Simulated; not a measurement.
Results at the PBE0-D4/def2-TZVP geometry: size of the dipole moment (ωB97M-V/def2-TZVPP) 1.44 D; HOMO–LUMO gap (PBE0/def2-TZVPP) 5.01 eV; LUMO energy (B3LYP/def2-TZVPP) -1.85 eV.

(1) Which molecule gave them?
A. `[OH][In]([Cl])[Cl]`
B. `[OH][In]([OH])[Cl]`
C. `C[Se][InH2]`
D. `C[CH2][In]([F])[SH]`

## Answers

(1) C. The others give `[OH][In]([OH])[Cl]`: 1.52, 6.73, -2.58; `[OH][In]([Cl])[Cl]`: 1.36, 6.68, -2.89; `C[CH2][In]([F])[SH]`: 4.38, 6.40, -1.55.

B3LYP here is the variant with VWN-RPA as its local correlation; programs differ in this.

Wall-clock times of runs on species here: PBE0-D4/def2-TZVP vibrational analysis (3 runs), 96 s to 7.5 min each. They ran on 2 to 4 threads of AMD EPYC (where recorded). Some shared hosts; development build.
